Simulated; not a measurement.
Reactions of `BN[SiH2]O`.

Program: an electronic-structure code. Geometries: PBE0-D4/def2-TZVP. ΔE: electronic, gas phase. CBS: MP2 limit from def2 TZ/QZ plus the TZ coupled-cluster correction, frozen cores. This one scheme is used for every species. DFT in def2-TZVPP. def2 core potentials past Kr. For Ga, Ge, Zr outer-core shells are correlated without core-valence functions, which leaves a few kJ/mol of doubt a bond. Scalar relativity is left out up to krypton. Each species was taken in one conformer, which may not be the lowest.

| reaction | r2SCAN-D4 (kJ/mol) | CCSD/CBS(def2) (kJ/mol) | ωB97M-V (kJ/mol) | HF/CBS(def2) (kJ/mol) | CCSD(T)/CBS(def2) (kJ/mol) |
| --- | --- | --- | --- | --- | --- |
| `BN[SiH2]O` + `CO[SiH](Cl)Cl` → `O[SiH2]O[SiH](Cl)Cl` + `BNC` | -92 | -93 | -90 | -94 | -92 |
| `BN[SiH2]O` + `C[NH][Al]([NH2])[OH]` → `BN[SiH2]NC` + `[NH2][Al]([OH])[OH]` | -13 | -13 | -13 | -9 | -13 |
| `BN[SiH2]O` + `C[CH](C)[GeH3]` → `B[CH](C)[GeH3]` + `CN[SiH2]O` | 152 | 158 | 154 | 164 | 157 |
| `BN[SiH2]O` + `[NH2][GaH][OH]` → `[NH2][GaH][O][SiH2]O` + `BN` | -81 | -77 | -79 | -83 | -77 |
| `BN[SiH2]O` + `S[SiH](Cl)Cl` → `O[SiH2]S[SiH](Cl)Cl` + `BN` | -28 | -18 | -24 | -1 | -22 |
| `BN[SiH2]O` + `[SiH3]CS` → `O[SiH2]SC[SiH3]` + `BN` | -10 | -1 | -5 | 13 | -4 |
| `BN[SiH2]O` + `O[SiH2][SiH3]` → `O[SiH2]O[SiH2][SiH3]` + `BN` | -74 | -74 | -73 | -82 | -73 |
| `BN[SiH2]O` + `FCO[SiH3]` → `BOCF` + `O[SiH2]N[SiH3]` | 31 | 30 | 31 | 31 | 30 |
| `BN[SiH2]O` + `CB(F)[SiH3]` → `BN[SiH2]C` + `OB(F)[SiH3]` | -39 | -34 | -38 | -30 | -36 |
| `BN[SiH2]O` + `C[O][Zr]([OH])([OH])[SH]` → `BN[SiH2]OC` + `[OH][Zr]([OH])([OH])[SH]` | 15 | 14 | 12 | 12 | 15 |

Largest T1 diagnostic: 0.017, for `[OH][Zr]([OH])([OH])[SH]`.

Wall times of runs on species here (6 to 14 atoms): PBE0-D4/def2-TZVPP single point (28 runs), 0.65 to 12 s each on 2 to 4 threads, plus one NVIDIA H100 GPU for 2 of the runs; PBE0-D4/def2-TZVP vibrational analysis (18 runs), 9 s to 12 min each on 2 to 4 threads, plus one NVIDIA H100 GPU for one of the runs. They ran on various AMD EPYC, Arm Neoverse and Intel Xeon processors (where recorded). Some hosts and some GPUs were shared, so the times are rough. The program was a development build.
